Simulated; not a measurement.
Values are calculated unless marked as measured or tabulated.
K V, 15 electrons, occupied as [Ne] 3s2 3p3. Level of theory: scalar-relativistic Kohn-Sham, SCAN, spin-unpolarised, spherical densities, finite nucleus; meta-GGA in the generalised Kohn-Sham scheme; Fermi nuclear charge, rms radius 3.4349 fm (a radial shooting solver on a logarithmic mesh with Libxc functionals).

Normalised radial functions P(r) = r R(r), r in bohr:

r,1s,3s,3p
0.003761,0.5817,0.0622,0.0012
0.005348,0.7998,0.0855,0.0023
0.007543,1.0786,0.1151,0.0044
0.01073,1.4390,0.1531,0.0086
0.01525,1.8717,0.1979,0.0165
0.02169,2.3487,0.2450,0.0311
0.03059,2.7918,0.2831,0.0566
0.04349,3.1048,0.2947,0.1011
0.06185,3.1231,0.2495,0.1718
0.08794,2.7280,0.1167,0.2722
0.124,1.9747,-0.1059,0.3885
0.1764,1.0820,-0.3733,0.4833
0.2508,0.4052,-0.5338,0.4713
0.3566,0.0894,-0.3942,0.2567
0.503,0.0100,0.0917,-0.1669
0.7153,0.0004,0.7225,-0.6798
1.017,0.0000,1.0379,-0.9721
1.446,0.0000,0.8076,-0.8293
2.04,0.0000,0.3541,-0.4267
2.9,0.0000,0.0726,-0.1130
4.124,0.0000,0.0055,-0.0126

1s: eigenvalue -3605.4 eV, 0 radial nodes, <r> = 0.0811 bohr, 90 % of the charge inside 0.145 bohr. 3s: eigenvalue -90.739 eV, 2 radial nodes at r = 0.107, 0.477 bohr, <r> = 1.17 bohr, 90 % of the charge inside 1.73 bohr. 3p: eigenvalue -71.727 eV, 1 radial node at r = 0.446 bohr, <r> = 1.24 bohr, 90 % of the charge inside 1.87 bohr.

Cost: the run behind this needed 0.13 s (wall time) on one thread (processor not recorded).
